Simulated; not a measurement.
The numbers below are computed, except where a source is named.
The fermium ion Fm+, 99 electrons, occupied as [Rn] 5f12 7s1. Code: a radial shooting solver on a logarithmic mesh with Libxc functionals. Model: Dirac Kohn-Sham, BLYP, spin-unpolarised, spherical densities, point nucleus; open shells fill j = l - 1/2 first.

Normalised radial functions P(r) = r R(r) (large component), r in bohr:

r           6p1/2    6p3/2
0.001521   0.0261   0.0034
0.001785   0.0300   0.0045
0.002095   0.0345   0.0060
0.002458   0.0399   0.0079
0.002885   0.0461   0.0104
0.003358   0.0531   0.0135
0.003941   0.0616   0.0176
0.004625   0.0716   0.0229
0.005428   0.0830   0.0296
0.006369   0.0960   0.0380
0.007474   0.1106   0.0482
0.008771   0.1265   0.0606
0.01029    0.1433   0.0751
0.01198    0.1593   0.0908
0.01406    0.1748   0.1089
0.0165     0.1872   0.1276
0.01937    0.1936   0.1452
0.02273    0.1909   0.1592
0.02667    0.1752   0.1663
0.0313     0.1431   0.1624
0.03673    0.0921   0.1431
0.04275    0.0263   0.1074
0.05017   -0.0570   0.0504
0.05888   -0.1448  -0.0235
0.0691    -0.2204  -0.1051
0.08108   -0.2628  -0.1785
0.09515   -0.2506  -0.2225
0.1117    -0.1709  -0.2158
0.131     -0.0285  -0.1457
0.1525     0.1378  -0.0252
0.179      0.2940   0.1298
0.2101     0.3681   0.2629
0.2465     0.3112   0.3157
0.2893     0.1177   0.2483
0.3395    -0.1583   0.0644
0.3984    -0.4138  -0.1788
0.4675    -0.5349  -0.3862
0.5443    -0.4585  -0.4631
0.6387    -0.1802  -0.3671
0.7496     0.2184  -0.1064
0.8796     0.6123   0.2407
1.032      0.8914   0.5722
1.211      1.0007   0.8049
1.422      0.9474   0.8989
1.668      0.7822   0.8603
1.942      0.5816   0.7351
2.279      0.3784   0.5580
2.674      0.2174   0.3792
3.138      0.1090   0.2294
3.683      0.0470   0.1222
4.322      0.0170   0.0563
5.072      0.0050   0.0220
5.952      0.0012   0.0071
6.929      0.0002   0.0019
8.131      0.0000   0.0004
9.542      0.0000   0.0001
11.2       0.0000   0.0000

6p1/2: eigenvalue -42.963 eV, 4 radial nodes at r = 0.0451, 0.135, 0.311, 0.689 bohr, <r> = 1.40 bohr, 90 % of the charge inside 2.03 bohr. 6p3/2: eigenvalue -28.329 eV, 4 radial nodes at r = 0.0561, 0.157, 0.355, 0.789 bohr, <r> = 1.69 bohr, 90 % of the charge inside 2.48 bohr.

The calculation behind this needed 0.21 s of wall time on one thread (processor not recorded).
